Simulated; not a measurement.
Reaction (cleavage of the Al–Si bond): `[CH3][Al]([F])[SiH2]F` + CH₃OH → `C[O][Al]([CH3])[F]` + `F[SiH3]`

Computed with an electronic-structure code on PBE0-D4/def2-TZVP structures; ΔE is electronic, products minus reactants. CBS: MP2 limit from def2 TZ/QZ plus the TZ coupled-cluster correction, frozen cores. This one scheme is used for every species. One conformer a species, not always the lowest.

```csv
species,CCSD(T)/CBS(def2) energy (Eh)
`[CH3][Al]([F])[SiH2]F`,-771.88379
CH₃OH,-115.61712
`C[O][Al]([CH3])[F]`,-496.83409
`F[SiH3]`,-390.72345
```

Question: Work out ΔE.

Answer: ΔE = (-496.83409) + (-390.72345) − (-771.88379) − (-115.61712) = -0.05663 Eh = -1.54 eV.

Largest T1 diagnostic among the species: 0.012.

From PBE to PBE0 (25 % exact exchange), in def2-TZVPP and without D4, ΔE moves by −0.06 eV.

Wall times of runs on species here: CCSD(T)/def2-TZVPP single point (4 runs), 1.4 s to 1.8 min each. They ran on 2 to 4 threads of Arm Neoverse V2 or Intel Xeon Platinum 8488C (where recorded). Some shared hosts; development build.
